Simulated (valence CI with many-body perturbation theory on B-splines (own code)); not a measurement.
# Ra⁵⁴⁺: one-electron terms

Computed by valence CI with perturbative core correlation (CI+MBPT): six valence electrons over a frozen Dirac-Fock core [Ar] 3d10, radial functions for each j: 9 s, 9 p, 8 d, 6 f, 3 g, 1 h, with the one-electron correlation potential Σ1, the two-electron term Σ2, the three-electron term Σ3, Breit, model QED; selected CI, second order for the rest, scaled by the run's own slope (own B-spline code, finite nucleus).

No measured spectrum was set against this ion. As an estimate, large intervals hold to a few tenths of a per cent, small ones and those within an open d or f shell to about a per cent. Among the levels kept, up to 640 cm⁻¹ of a level comes from second order outside the variational space, and about a tenth of that is noise between levels of different J, which matters for small intervals.

These are the spectroscopic orbitals of the CI (the correlating ones are not listed), shaped by the core and the other valence electrons. h is the expectation value of the core's Dirac-Fock operator, without the valence repulsion; Σ1 is computed up to l = 3 at one energy for each symmetry, that of its lowest orbital but kept below the first core excitation, so for empty shells it is not the orbital's own correlation shift; Breit and QED include the response of the core, and the two lowest orbitals of each symmetry also the frequency dependence of Breit exchange, which makes a step in that column.

| Orbital | h (hartree) | Σ1 (cm⁻¹) | Breit (cm⁻¹) | QED (cm⁻¹) | ⟨r⟩ (bohr) |
| --- | --- | --- | --- | --- | --- |
| 4s1/2 | -148.6 | -15927 | 29622 | 22566 | 0.3104 |
| 5s1/2 | -89.432 | -5788 | 13214 | 10357 | 0.5206 |
| 6s1/2 | -59.713 | -2812 | 6872 | 5523 | 0.7872 |
| 7s1/2 | -42.689 | -1605 | 4083 | 3304 | 1.107 |
| 4p1/2 | -143.62 | -17262 | 46221 | 2378 | 0.3056 |
| 5p1/2 | -86.979 | -6327 | 20884 | 1109 | 0.5206 |
| 6p1/2 | -58.344 | -3115 | 10981 | 602 | 0.7911 |
| 7p1/2 | -41.851 | -1791 | 6577 | 364 | 1.115 |
| 4p3/2 | -134.19 | -13814 | 24770 | 3726 | 0.3291 |
| 5p3/2 | -82.496 | -5449 | 11432 | 1757 | 0.5507 |
| 6p3/2 | -55.867 | -2771 | 6908 | 963 | 0.8275 |
| 7p3/2 | -40.339 | -1622 | 4182 | 586 | 1.158 |
| 4d3/2 | -126.84 | -16424 | 20702 | -860 | 0.3150 |
| 5d3/2 | -78.928 | -6247 | 9618 | -367 | 0.5447 |
| 6d3/2 | -53.882 | -3176 | 5280 | -194 | 0.8277 |
| 4d5/2 | -124.86 | -15084 | 13221 | 104 | 0.3214 |
| 5d5/2 | -77.959 | -5750 | 5923 | 83.7 | 0.5524 |
| 6d5/2 | -53.335 | -2926 | 3275 | 55.9 | 0.8370 |
| 4f5/2 | -117.17 | -15692 | 9237 | -702 | 0.2885 |
| 5f5/2 | -74.489 | -5039 | 3883 | -326 | 0.5286 |
| 4f7/2 | -116.58 | -14700 | 4252 | -294 | 0.2912 |
| 5f7/2 | -74.165 | -4743 | 1837 | -125 | 0.5317 |
| 5g7/2 | -72.248 |  | 447 | -83.3 | 0.4823 |
| 5g9/2 | -72.108 |  | 46.6 | 6.9 | 0.4838 |

Among the shells of the start configuration 4s2 4p4, Σ1 is largest in size for 4p1/2, where it is 0.055 % of h.

Lowest root of each symmetry, sizes in configuration state functions:

| J | Parity | Roots | Reference | Variational | Second order | Change by selected CI (cm⁻¹) | Change by second order (cm⁻¹) |
| --- | --- | --- | --- | --- | --- | --- | --- |
| 0 | even | 4 | 19 | 30977 | 664880 | -29364 | -15 |
| 1 | even | 4 | 37 | 59976 | 2932253 | -21615 | -96 |
| 2 | even | 7 | 56 | 59997 | 5096545 | -22141 | -157 |
| 3 | even | 4 | 45 | 59960 | 5873728 | -47322 | -496 |
| 4 | even | 4 | 35 | 59980 | 4919750 | -47759 | -357 |
| 5 | even | 2 | 15 | 51111 | 4549625 | -49880 | -225 |
| 0 | odd | 4 | 18 | 39304 | 766687 | -42701 | -29 |
| 1 | odd | 9 | 47 | 59173 | 2466211 | -43159 | -213 |
| 2 | odd | 9 | 62 | 54994 | 3776325 | -42308 | -472 |
| 3 | odd | 7 | 65 | 53586 | 3907264 | -43652 | -449 |
| 4 | odd | 5 | 56 | 57417 | 4608943 | -43608 | -329 |
| 5 | odd | 1 | 39 | 43955 | 2571390 | -48376 | -117 |

The calculation behind this took 15 min (wall time) on one thread of Intel Xeon at 2.3 GHz. The host was shared with other jobs.
